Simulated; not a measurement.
`[CH3][Zn][N](C)C` + HCl → `C[N](C)[Zn][Cl]` + CH₄ at 600 K and 1 bar (ligand exchange at a Zn–C bond).

Computed with an electronic-structure code on PBE0-D4/def2-TZVP structures; ΔE is electronic, products minus reactants. CCSD(T)/CBS is the MP2 limit (def2-TZVPP, def2-QZVPP) plus CCSD(T) − MP2 in def2-TZVPP, frozen cores. This one scheme is used for every species. Scalar relativity is left out up to krypton. Each species was taken in one conformer, which may not be the lowest.

```
           species  CCSD(T)/CBS energy (Eh)  H − E (kJ/mol)  S (J/(mol·K))
`[CH3][Zn][N](C)C`              -1952.64462           377.6          496.7
               HCl               -460.38127            35.4          207.2
 `C[N](C)[Zn][Cl]`              -2372.62212           278.4          456.8
               CH₄                -40.46206           140.4          215.7
```

H − E and S are ideal-gas, rigid-rotor, harmonic terms from PBE0-D4/def2-TZVP, for one conformer and one mirror image of each species. 1 Eh = 2625.50 kJ/mol, R = 8.31446 J/(mol·K).

By hand: ΔE, ΔH, ΔS and ΔG.

ΔE = (-2372.62212) + (-40.46206) − (-1952.64462) − (-460.38127) = -0.05829 Eh = -153.0 kJ/mol. Δ(H − E) = 278.4 + 140.4 − 377.6 − 35.4 = 5.8, so ΔH = -147.2 kJ/mol. ΔS = 456.8 + 215.7 − 496.7 − 207.2 = -31.4 J/(mol·K). ΔG = -147.2 − 600 × (-31.4)/1000 = -128.4 kJ/mol.

By hand: the equilibrium constant, and the temperature at which ΔG would vanish if ΔH and ΔS stayed fixed.

log₁₀ K = −ΔG/(RT ln 10) = 11.2. ΔG = 0 at ΔH/ΔS = 4688 K, far beyond where these terms or the molecules hold.

ΔH outweighs TΔS. A doubt of 5 kJ/mol in ΔE shifts log₁₀ K by 0.4 here. Other conformers and mirror images would add mixing entropy, several J/(mol·K) or more a flexible species. Modes under 60 cm⁻¹, often nearly free rotors, make the harmonic entropy too high. These are equilibria of isolated gas molecules and say nothing of rates. Largest T1 diagnostic: 0.014 (customary marks: 0.02 for closed shells, 0.045 for open ones).

Wall-clock times of runs on species here (2 to 14 atoms): CCSD(T)/def2-TZVPP single point (2 runs), 0.25 to 0.55 s each on 2 threads; PBE0-D4/def2-TZVPP single point (4 runs), 0.2 to 7.5 s each on 2 to 8 threads; PBE0-D4/def2-TZVP relaxation (4 runs), 0.65 to 75 s each on 2 to 8 threads, plus one NVIDIA H100 GPU for one of the runs; PBE0-D4/def2-TZVP vibrational analysis (4 runs), 1.5 s to 2.3 min each on 2 to 8 threads, plus one NVIDIA H100 GPU for one of the runs. The processor was Arm Neoverse V2 (where recorded). Some hosts and some GPUs were shared with other jobs. The program was a development build.
